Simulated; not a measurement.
Reaction (ligand exchange at a Zn–N bond): `C[S][Zn][NH2]` + H–F → `C[S][Zn][F]` + NH₃

Computed with an electronic-structure code on PBE0-D4/def2-TZVP structures; ΔE is electronic, products minus reactants. CCSD(T)/CBS adds triple-zeta CCSD(T) − MP2 to the extrapolated MP2 energy (def2 sets, frozen cores). This one scheme is used for every species. Functionals use def2-TZVPP. Scalar relativity is left out up to krypton. Each species was taken in one conformer, which may not be the lowest.

```csv
level,ΔE (kJ/mol)
BLYP-D4,-62.9
PBE0,-57.8
r2SCANh,-60.9
HF/def2-TZVPP,-77.1
```

Problem. What does CCSD(T)/CBS give? (Best estimate.)

Solution. The program gave: -57.2 kJ/mol. The listed levels differ from it by -5.7, -0.6, -3.7, -19.9 kJ/mol.

Largest T1 diagnostic among the species: 0.015.

At CCSD(T), def2-SVP lies −13.7 kJ/mol from the extrapolated value and def2-TZVPP +4.3 kJ/mol. Leaving LDA and LC-ωPBE aside and taking each functional with its dispersion term where it has one, the values, not all of them listed here, spread over 15.5 kJ/mol, from B97M-V to PBE-QIDH. LDA lies +13.5 kJ/mol from PBE without D4. The D4 term adds +3.7 kJ/mol with B3LYP and +2.1 kJ/mol with PBE0; it sums over pairs of atoms, weighted by their polarisabilities, and B3LYP, whose exchange is more repulsive, gets the larger term.

B3LYP here is the variant with VWN-RPA as its local correlation; programs differ in this.

CCSD(T)/CBS has its own doubt, a few kJ/mol, so smaller differences from it don't rank the levels.

Wall times of runs on species here (2 to 9 atoms): CCSD(T)/def2-SVP single point (2 runs), 0.15 to 0.51 s each on 2 threads; PBE0-D4/def2-TZVP vibrational analysis (4 runs), 1.2 s to 2 min each on 2 to 4 threads. They ran on various AMD EPYC and Arm Neoverse processors (where recorded). Some hosts were shared, so the times are rough. The program was a development build.
